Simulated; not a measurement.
Born–Oppenheimer molecular dynamics of B2Cl2H4 (8 atoms, charge 0, multiplicity 1). It goes on from the last frame of an earlier run, with new velocities.

All numbers below come from an electronic-structure code, RKS PBE0-D4/STO-3G.

* ensemble: NVT, Nosé–Hoover chain
* time step: 0.5 fs
* steps asked: 100
* set temperature: 300 K
* thermostat: time constant 300 fs, chain length 1
* temperature schedule: 25 steps to 300 K, then 75 steps to 10 K
* seed: 296275

First frame:

```xyz
8
Properties=species:S:1:pos:R:3
B -0.355 1.195 -0.416
Cl -1.195 -0.090 0.850
B 0.319 -1.269 0.394
Cl 1.157 0.042 -0.851
H -1.026 1.180 -1.390
H -0.007 2.206 0.130
H 0.942 -1.352 1.394
H -0.098 -2.179 -0.211
```

**Question.** What does the run give?

**Answer.** The run went to its last step.

```
steps done                                               : 100
time covered                                             : 50 fs
mean temperature over the second half                    : 196 K
spread of the potential energy over the second half      : 4.6 meV per atom
mean potential energy of the second half above the start : 10.1 meV per atom
```

The conserved energy stayed within 0.047 meV per atom of its start (net change -0.015 meV per atom), so the integration is sound. The schedule's set-point averaged 107 K over the second half and the system 196 K, so it lags behind the ramp. A run of 0.05 ps of so small a system gives no equilibrium averages. Limits of this set-up: minimal basis.

**Question.** What happens to the structure?

**Answer.** The same pairs are bonded in the first frame and the last. Pairs count as bonded within 1.25 times the sum of covalent radii (0.12 Å more for H–H). This is one draw of velocities; another would differ in detail.

**Question.** How do temperature and energy run in time?

**Answer.** 
```tsv
time (fs)	T (K)	potential energy less start (eV)	conserved less start (meV/atom)
0.0	300	0.000	0.00
4.0	235	0.051	0.00
8.0	80	0.171	0.03
12.0	168	0.103	0.02
16.0	315	-0.011	0.00
20.0	227	0.057	0.01
24.0	144	0.121	0.02
28.0	191	0.085	0.00
32.0	194	0.083	0.03
36.0	248	0.041	0.00
40.0	263	0.029	-0.03
44.0	122	0.139	0.04
48.0	158	0.111	0.04
```

Time of the run: 57 s on 1 CPU thread of a shared host.
